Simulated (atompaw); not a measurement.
# Cr: PAW (atompaw) pseudisation with LDA (PW92), scalar-relativistic reference atom.

The input file (atompaw 4.2.0.5):

```
Cr 24
LDA-PW scalarrelativistic loggrid 1500 logderivrange -2 5 176
4 4 3 0 0 0
4 1 0
3 2 4
0 0 0
c
c
c
v
c
c
v
v
2
3.00 2.20 2.25 2.25
y
1.65
n
y
2.9
n
y
0.55
n
custom rrkj vanderbiltortho besselshape
3 1 ultrasoft
2.90
3.00
3.00
3.00
1.80
1.80
PWSCFOUT
UPFDX 0.0125d0 UPFXMIN -7.d0 UPFZMESH 24.d0
END
```

Command:

```bash
atompaw < Cr.input > Cr.log
```

The program printed (summary file):

```
Completed calculations for Cr (AE)

 Exchange-correlation type: LDA, Perdew-Wang correlation

 Radial integration grid is logarithmic
 r0 =   3.4351539E-04 h =   8.2443693E-03   n =      1500 rmax =   8.0000000E+01

 Scalar relativistic calculation

 AEatom converged in  36 iterations
   nz     =  24.00
   delta  =       3.015020727847E-17

 All Electron Orbital energies:
  n  l      occupancy      energy
  1  0      2.0000000E+00 -4.3148179E+02
  2  0      2.0000000E+00 -4.9240561E+01
  3  0      2.0000000E+00 -5.6980071E+00
  4  0      2.0000000E+00 -3.7283142E-01
  2  1      6.0000000E+00 -4.1506462E+01
  3  1      6.0000000E+00 -3.6143480E+00
  4  1      0.0000000E+00 -1.1045366E-01
  3  2      4.0000000E+00 -4.5737133E-01

 Total energy
   Total                    :    -2096.96619305107060

 ---
 Completed calculations for Cr (SC)

 Exchange-correlation type: LDA, Perdew-Wang correlation

 Radial integration grid is logarithmic
 r0 =   3.4351539E-04 h =   8.2443693E-03   n =      1500 rmax =   8.0000000E+01

 Scalar relativistic calculation

 SCatom converged in   1 iterations
   nz     =  24.00
   delta  =       7.069143317867E-17

 Valence Electron Orbital energies:
  n  l      occupancy      energy
   4  0      2.0000000E+00 -3.7283142E-01
   4  1      0.0000000E+00 -1.1045366E-01
   3  2      4.0000000E+00 -4.5737133E-01

 Total energy
   Total                    :    -2096.96619305930608
   Valence                  :     -104.94536610101281

 PAW parameters:
       lmax =            2
         rc =    3.0061424621967801
        irc =         1102
   rc_shape =    2.2157152415042076
    rc_vloc =    2.2525581670206214
    rc_core =    2.2525581670206214
   Vloc: Non norm-conserving form with l= 3;e=   1.0000E+00
   Projector type: RRKJ pseudization + Vanderbilt ortho.
   Bessel compensation charge shape zeroed at   2.2157E+00

 Number of basis functions     6
 No.   n  nodes  l      Energy         Cp coeff         Occ
  1    4    3    0   -0.3728314E+00  0.1721074E+02  0.2000000E+01
  2  999    4    0    0.1650000E+01  0.1072943E+01  0.0000000E+00
  3    4    2    1   -0.1104537E+00  0.2781207E+02  0.0000000E+00
  4  999    3    1    0.2900000E+01  0.8137619E+00  0.0000000E+00
  5    3    0    2   -0.4573713E+00 -0.6397387E+01  0.4000000E+01
  6  999    1    2    0.5500000E+00 -0.7116036E+01  0.0000000E+00

 Eigenvalues of overlap operator (in the basis of projectors):
    1        1.39979749E-01
    2        4.25711650E-01
    3        5.14472741E+00
    4        1.67750289E+01
    5        1.71861386E+01
    6        1.02323514E+02

 Orbital leakage outside PAW augmentation regions
   orb  is_core?  %out_of_sphere
   1 0    T           0.00
   2 0    T           0.00
   3 0    T           0.01
   4 0    F          49.95
   2 1    T           0.00
   3 1    T           0.05
   4 1    F          77.87
   3 2    F           4.05

 Summary of PAW energies
   Total valence energy     :   -104.94536840101398
   Smooth energy            :     13.34097986224242
   One center               :   -118.28634826325640
   Smooth kinetic           :     11.40073813856457
   Vloc energy              :     -0.46824630914790
   Smooth exch-corr         :     -3.45201789096819
   One-center xc            :    -89.25503068141623
```

The run took about 5.5 s on one core of a shared server CPU.
